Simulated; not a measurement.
Cl$_{4}$Te, charge +1, doublet, at a GFN2-xTB geometry (a state made from the parent by changing its charge; the spin is typed, not shown lowest) (all electrons, no relativity).

The program was given this input:
Input:
```yaml
crystal:
  periodic: [false, false, false]
  atoms:
    - {symbol: Te, position_ang: [-0.00572274, 0.01236630, 0.26693104]}
    - {symbol: Cl, position_ang: [1.11337271, -1.43495632, -1.08899499]}
    - {symbol: Cl, position_ang: [1.85279584, 1.50725672, 0.73992591]}
    - {symbol: Cl, position_ang: [-1.06293622, 1.32596783, -1.26356022]}
    - {symbol: Cl, position_ang: [-1.88572747, -1.43609457, 0.79613434]}
basis:
  gaussian:
    orbitals: STO-3G
hamiltonian:
  xc: b3lyp
total_charge: 1
magnetization: {spin_polarized: true, initial_magnetization: 1}
```

Problem. Estimate the <S^2> that the program with B3LYP/STO-3G returns for this input.

Solution. 0.762

Problem. What is the computed number of basis functions (B3LYP/STO-3G)?

Solution. 63

Problem. What is the computed total energy (B3LYP/STO-3G)?

Solution. -8369.6652 Eh
